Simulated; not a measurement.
Question: Charge is removed step by step from the 5f (averaged over the sub-levels emptied) level of neutral uranium, starting from [Rn] 5f3 6d1 7s2. Calculated with a radial shooting solver on a logarithmic mesh with Libxc functionals: Dirac Kohn-Sham, PBE, spin-unpolarised, spherical densities, point nucleus; open shells are shared between the two j in proportion to 2j + 1. At the starting occupation the eigenvalue is -3.224 eV. Estimate the energy to remove one whole electron from this level, the eigenvalue at the end, and how far E(n) bends from a straight line.

Answer: Delta-SCF 8.292 eV; final eigenvalue -13.795 eV; the deviation from the straight line is -1.325 eV at 0.5 electron removed, the largest on the grid computed. Slater's transition state (half an electron removed) gives 8.185 eV. Integrating minus the eigenvalue over the occupation (Janak's theorem) gives 8.292 eV. The mean slope of the eigenvalue, de/dn, is 10.6 eV per electron.

Timing: 5 timed runs behind this took 0.19 to 0.2 s of wall time each (median 0.19 s), on one thread (processor not recorded).
